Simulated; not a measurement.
One change: `CCCC(=O)CC` becomes `CCC(=O)OC`.

PBE0-D4/def2-TZVP geometries, multiplicity 1. Each molecule was computed in one conformer, which needn't be the lowest.

```csv
property,`CCCC(=O)CC`
HOMO–LUMO gap (PBE/def2-TZVPP) / eV,4.00
LUMO energy (ωB97M-V/def2-TZVPP) / eV,1.87
LUMO energy (PBE0/def2-TZVPP) / eV,-0.32
HOMO energy (B3LYP/def2-TZVPP) / eV,-6.82
HOMO energy (ωB97M-V/def2-TZVPP) / eV,-9.45
LUMO energy (B3LYP/def2-TZVPP) / eV,-0.60
```

Question: Give the same properties after the change, and the shifts. (Best estimate.)

Answer: The calculation gave: 
| property | `CCC(=O)OC` | shift |
| --- | --- | --- |
| HOMO–LUMO gap (PBE/def2-TZVPP) / eV | 5.56 | 1.56 |
| LUMO energy (ωB97M-V/def2-TZVPP) / eV | 2.57 | 0.70 |
| LUMO energy (PBE0/def2-TZVPP) / eV | 0.44 | 0.76 |
| HOMO energy (B3LYP/def2-TZVPP) / eV | -7.70 | -0.88 |
| HOMO energy (ωB97M-V/def2-TZVPP) / eV | -10.40 | -0.95 |
| LUMO energy (B3LYP/def2-TZVPP) / eV | 0.14 | 0.74 |

With PBE0 the HOMO falls by 0.90 eV and the LUMO rises by 0.76 eV, so the gap widens by about 1.66 eV. PBE moves the HOMO by -0.79 eV and ωB97M-V by -0.95 eV.

B3LYP here is the variant with VWN-RPA as its local correlation; programs differ in this.

Positive LUMOs are unbound, so they and the gaps depend on the basis.

Wall-clock times of runs on species here (14 to 19 atoms): PBE0-D4/def2-TZVPP single point (2 runs), 3.3 to 6.5 s each on 2 threads, plus one NVIDIA H100 GPU for one of the runs; PBE0-D4/def2-TZVP vibrational analysis, 2.1 min on one NVIDIA H100 GPU, with 2 threads. The processor was AMD EPYC 7R13 (where recorded). Some hosts and some GPUs were shared with other jobs. The program was a development build.
